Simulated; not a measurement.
Results of a calculation; reference values are marked as such.
Species: Hs11+. Configuration: [Rn] 5f11.

Code: a radial shooting solver on a logarithmic mesh with Libxc functionals. Model: scalar-relativistic Kohn-Sham, r2SCAN, spin-polarised, spherical densities, finite nucleus; open shells are filled with parallel spins first (spin-orbit coupling, left out, can overturn this in heavy ions); meta-GGA in the generalised Kohn-Sham scheme; Fermi nuclear charge, rms radius 5.97 fm (estimated from 0.836 A^(1/3) + 0.57 fm).

Energy parts (hartree):
| part | energy |
|---|---|
| total | -42496.3481 |
| kinetic | 54596.5910 |
| electron-nucleus | -111101.5297 |
| Hartree | 14637.0626 |
| exchange-correlation | -628.4720 |

Orbitals (lengths in bohr, moments of r in powers of bohr; <r^-3> diverges for s and p1/2; r(90%) holds 90 % of the orbital's charge):
\begin{tabular}{lrrrrrr}
orbital & occ. & eigenvalue (hartree) & <r^-3> & r(90%) & <r^2> & <r> \\ \hline
1s down & 1 & -6412.503 & - & 0.0199 & 0.0001598 & 0.01051 \\
1s up & 1 & -6412.503 & - & 0.0199 & 0.0001598 & 0.01051 \\
2s up & 1 & -1289.501 & - & 0.0696 & 0.002334 & 0.04407 \\
2s down & 1 & -1289.501 & - & 0.0696 & 0.002334 & 0.04407 \\
2p up & 3 & -995.0461 & 97500 & 0.0717 & 0.002341 & 0.04359 \\
2p down & 3 & -995.0452 & 97500 & 0.0717 & 0.002341 & 0.04359 \\
3s up & 1 & -347.8147 & - & 0.169 & 0.01509 & 0.1146 \\
3s down & 1 & -347.7751 & - & 0.169 & 0.01509 & 0.1146 \\
3p up & 3 & -268.6103 & 25300 & 0.185 & 0.01763 & 0.1231 \\
3p down & 3 & -268.5659 & 25300 & 0.185 & 0.01763 & 0.1231 \\
3d up & 5 & -216.5516 & 2336 & 0.175 & 0.01499 & 0.1133 \\
3d down & 5 & -216.5169 & 2336 & 0.175 & 0.01499 & 0.1133 \\
4s up & 1 & -102.5051 & - & 0.350 & 0.06760 & 0.2447 \\
4s down & 1 & -102.4871 & - & 0.350 & 0.06762 & 0.2448 \\
4p up & 3 & -76.76493 & 7238 & 0.391 & 0.08370 & 0.2715 \\
4p down & 3 & -76.75577 & 7234 & 0.391 & 0.08370 & 0.2715 \\
4d up & 5 & -56.84193 & 627.8 & 0.413 & 0.09034 & 0.2804 \\
4d down & 5 & -56.82858 & 627.5 & 0.413 & 0.09032 & 0.2804 \\
4f up & 7 & -37.82667 & 146.6 & 0.408 & 0.08272 & 0.2677 \\
4f down & 7 & -37.79423 & 146.6 & 0.407 & 0.08269 & 0.2677 \\
5s up & 1 & -30.68460 & - & 0.685 & 0.2660 & 0.4880 \\
5s down & 1 & -30.58811 & - & 0.685 & 0.2653 & 0.4873 \\
5p up & 3 & -22.24058 & 1995 & 0.788 & 0.3486 & 0.5578 \\
5p down & 3 & -22.11353 & 2005 & 0.788 & 0.3480 & 0.5572 \\
5d up & 5 & -15.04229 & 153.7 & 0.903 & 0.4463 & 0.6283 \\
5d down & 5 & -14.90471 & 154.1 & 0.904 & 0.4465 & 0.6282 \\
6s up & 1 & -10.27423 & - & 1.36 & 1.054 & 0.9746 \\
6s down & 1 & -10.19241 & - & 1.37 & 1.064 & 0.9792 \\
5f up & 7 & -8.30102 & 26.44 & 1.12 & 0.6438 & 0.7473 \\
5f down & 4 & -8.17148 & 26.33 & 1.12 & 0.6498 & 0.7503 \\
6p up & 3 & -7.77217 & 477.6 & 1.61 & 1.469 & 1.151 \\
6p down & 3 & -7.72251 & 469.2 & 1.62 & 1.483 & 1.157 \\
\end{tabular}

The highest occupied level is 6p down at -210.14 eV. The density falls to 0.001 e/bohr^3 at r = 2.40 bohr. Spin moment in Bohr magnetons: 3.

The run behind this needed 0.37 s on one thread (processor not recorded).
